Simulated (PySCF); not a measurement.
From one molecule to another.

First species: C4H8N2OSi2.
SMILES: `N#CCCO[Si@H]([SiH3])C#N`

Second species: C₆H₉F₂NSi.
SMILES: `C#C[SiH2]NC/C=C/C(F)F`

Levels: PBE0/pcSseg-1 for dipole moment, HOMO energy, LUMO energy and HOMO–LUMO gap; GFN2-xTB for rotational constant A and rotational constant C. Geometries: GFN2-xTB. Each structure is a single optimised conformer of the isolated species, non-relativistic unless stated; the electronic structure was computed with PySCF and density fitting.

Dipoles, sizes and rotational constants follow the conformer. The torsions of the flexible species, by atom-mapped SMILES:
- `[N:1]#[C:2][CH2:3][CH2:4][O:5][Si@H:6]([SiH3:7])[C:8]#[N:9]`: C2–C3–C4–O5 -67°, C3–C4–O5–Si6 172°, C4–O5–Si6–Si7 177°
- `[CH:1]#[C:2][SiH2:3][NH:4][CH2:5]/[CH:6]=[CH:7]/[CH:8]([F:9])[F:10]`: C2–Si3–N4–C5 168°, Si3–N4–C5–C6 -128°, N4–C5–C6–C7 6°, C6–C7–C8–F9 118°

(1) Which has the higher HOMO energy?

(2) Which of the two has the higher rotational constant A, and by how much?

(3) Which of the two has the higher LUMO energy, and by how much?

(4) Which has the higher rotational constant C?

(5) Which of the two has the higher HOMO–LUMO gap, and by how much?

(6) Which of the two has the higher dipole moment, and by how much?

## Answers

(1) The second: -7.12 eV against -9.05 eV, a difference of 1.93 eV.

(2) The second: 2.028 GHz against 1.569 GHz, a difference of 0.459 GHz.

(3) The second: -0.30 eV against -1.39 eV, a difference of 1.09 eV.

(4) The first: 0.491 GHz against 0.361 GHz, a difference of 0.130 GHz.

(5) The first: 7.66 eV against 6.82 eV, a difference of 0.84 eV.

(6) The second: 1.94 D against 1.02 D, a difference of 0.92 D.

On the first: A dipole of 1.02 D is allowed in C1, and pure rotational transitions are dipole-allowed. The dipole matches unit charges of opposite sign 0.21 Å apart (1 e·Å = 4.8032 D).

On the second: A dipole of 1.94 D is allowed in C1, and pure rotational transitions are dipole-allowed. In atomic units the dipole is 0.77 e·bohr (1 au = 2.5417 D).

Time and hardware: of two timed runs behind this (PBE0/pcSseg-1 NMR shielding; inputs of 17 to 19 atoms), the shorter took 81 s of wall time and the longer 2.3 min, on one thread of Arm Neoverse N1 or Intel Xeon at 2.5 GHz. The hosts were shared with other jobs.
